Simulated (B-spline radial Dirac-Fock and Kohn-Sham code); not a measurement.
Method: Dirac-Fock ΔSCF + Breit + QED. Computed with a radial B-spline solver. Free atoms and ions in their tabulated ground configurations, energies from the vacuum level.

Question: Order these levels by binding energy, lowest first.
A. U²⁺ 6p1/2
B. Rn 5d5/2
C. Ge²⁺ 4s
D. Bh⁺ 6p3/2
E. Cd³⁺ 4d
F. Cf³⁺ 6p1/2

Answer: C (32.19 eV), A (44.87 eV), B (51.03 eV), E (52.36 eV), D (54.39 eV), F (67.77 eV).

Question: Order these levels by binding energy, lowest first.
A. Ti²⁺ 3s
B. Np⁵⁺ 6p1/2
C. Sm⁶⁺ 5p
D. Hs⁺ 6p1/2
E. Po⁺ 5p3/2
F. Mg⁺ 2p3/2

Answer: F (66.44 eV), B (87.58 eV), D (89.91 eV), A (92.33 eV), C (99.86 eV), E (123.4 eV).
